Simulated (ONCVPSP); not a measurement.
# carbon (C) ONCV: all-electron and pseudo phase curves

| Quantity | Value |
| --- | --- |
| Element | carbon (C) |
| Generator | ONCVPSP 4.0.1 |
| Type | optimised norm-conserving Vanderbilt (ONCV) |
| Functional | PBEsol |
| Relativity | scalar-relativistic |
| Frozen core | none |
| Valence charge | 6 |
| Reference configuration | 1s2 2s1.5 2p2.5 |
| Partial waves | 1s+2s: rc 0.40 bohr, ncon 4, nbas 7, qcut 31 1/bohr, 2 projectors; 2p: rc 2.65 bohr, ncon 4, nbas 7, qcut 6.1 1/bohr, 2 projectors, debl 2.6 Ha |
| Local potential | polynomial inside 0.35 bohr (lpopt 5, dvloc0 4 Ha) |
| Core correction | none |

The phase is arctan(r·R′/R) of the radial function R(r), unwrapped; energies in Ha, scanned from -12 to 5 Ha. A pole is an energy at which the radial function vanishes at the test radius. The pseudo phase is shifted by a multiple of π to meet the all-electron one at the reference energy, and phase errors are pseudo minus all-electron; the curves can meet again beyond the range given. Levels narrower than the energy grid can be missing from the lists of poles. Where the grid stepped over a known ghost or core level, its pole and its step of π were put in at the level’s energy.

Problem. For each channel, where are the poles, and over which energies does the pseudopotential scatter like the atom?

Solution.

| channel | radius (bohr) | reference energy (Ha) | poles, all-electron | poles, pseudo | unbroken range about the reference energy with phases within 0.05 rad | phase error 1 Ha above the reference energy (rad) |
| --- | --- | --- | --- | --- | --- | --- |
| s | 0.41 | -0.51 | -2.71 | -2.71 | the whole range | +0.000 |
| p | 2.69 | -0.20 | -0.03, 2.10 | -8.67, -0.02, 2.11 | -8.7 to 0.4 | +0.188 |

Note: ghosts flagged at negative energy: p at -236.0 eV; no localised positive-energy state flagged. A true bound ghost makes a file unfit for plane-wave use.

Phases in the p channel:

```csv
E (Ha),all-electron,pseudo
-11.96,1.488,4.630
-11.52,1.486,4.628
-11.08,1.485,4.626
-10.64,1.483,4.624
-10.20,1.481,4.622
-9.76,1.478,4.620
-9.32,1.476,4.618
-8.88,1.474,4.615
-8.44,1.471,1.471
-8.00,1.468,1.468
-7.56,1.464,1.464
-7.12,1.461,1.461
-6.68,1.457,1.457
-6.24,1.452,1.452
-5.80,1.447,1.447
-5.36,1.442,1.442
-4.92,1.435,1.435
-4.48,1.427,1.427
-4.04,1.418,1.419
-3.60,1.407,1.408
-3.16,1.394,1.394
-2.72,1.377,1.377
-2.28,1.354,1.355
-1.84,1.321,1.322
-1.40,1.267,1.270
-0.96,1.158,1.163
-0.52,0.707,0.720
-0.08,-1.487,-1.484
0.36,-2.042,-1.999
0.80,-3.670,-3.483
1.24,-4.438,-4.412
1.68,-4.619,-4.612
2.12,-4.716,-4.715
2.56,-4.804,-4.803
3.00,-4.947,-4.932
3.44,-5.593,-5.314
3.88,-7.402,-7.002
4.32,-7.673,-7.548
4.76,-7.762,-7.683
```

Timing: the ONCVPSP run behind this took 2.7 s of wall time on one thread (processor not recorded). Command: `oncvpsp.x < C.dat > C.out`.
